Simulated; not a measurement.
Reactions of CH$_{6}$ClGeNO (`[CH3][Ge]([NH2])([OH])[Cl]`).

Program: an electronic-structure code. Geometries: PBE0-D4/def2-TZVP. ΔE: electronic, gas phase. CBS: MP2 limit from def2 TZ/QZ plus the TZ coupled-cluster correction, frozen cores. This one scheme is used for every species. For Ge outer-core shells are correlated without core-valence functions, which leaves a few kJ/mol of doubt a bond. Scalar relativity is left out up to krypton. One conformer a species, not always the lowest.

(1) Order these by ΔE at CCSD(T)/CBS, lowest first. (Estimate.)
A. `[CH3][Ge]([NH2])([OH])[Cl]` → CH₃NH₂ + `[OH][Ge][Cl]`
B. `[CH3][Ge]([NH2])([OH])[Cl]` → `[NH2][GeH]([OH])[CH2]Cl`
C. `[CH3][Ge]([NH2])([OH])[Cl]` + H–F → `[CH3][Ge]([NH2])([F])[Cl]` + H₂O
D. `[CH3][Ge]([NH2])([OH])[Cl]` + CH₃OH → `C[O][Ge]([CH3])([NH2])[Cl]` + H₂O
E. `[CH3][Ge]([NH2])([OH])[Cl]` + H–F → `[CH3][Ge]([OH])([F])[Cl]` + NH₃
F. `[CH3][Ge]([NH2])([OH])[Cl]` + H₂ → `[CH3][GeH]([NH2])[Cl]` + H₂O
G. `[CH3][Ge]([NH2])([OH])[Cl]` + H₂ → `[CH3][GeH]([NH2])[OH]` + HCl

Largest T1 diagnostic: 0.014, for `[OH][Ge][Cl]`.

Answers

(1) E (-12.2 kcal/mol), C (-6.4 kcal/mol), D (-0.9 kcal/mol), F (+5.9 kcal/mol), G (+18.8 kcal/mol), A (+35.2 kcal/mol), B (+41.2 kcal/mol).

Wall times of runs on species here: PBE0-D4/def2-TZVP vibrational analysis (12 runs), 0.15 s to 5 min each. They ran on 2 to 4 threads of various AMD EPYC, Arm Neoverse and Intel Xeon processors (where recorded), plus one NVIDIA H100 GPU for one of the runs. Some shared hosts and GPUs; development build.
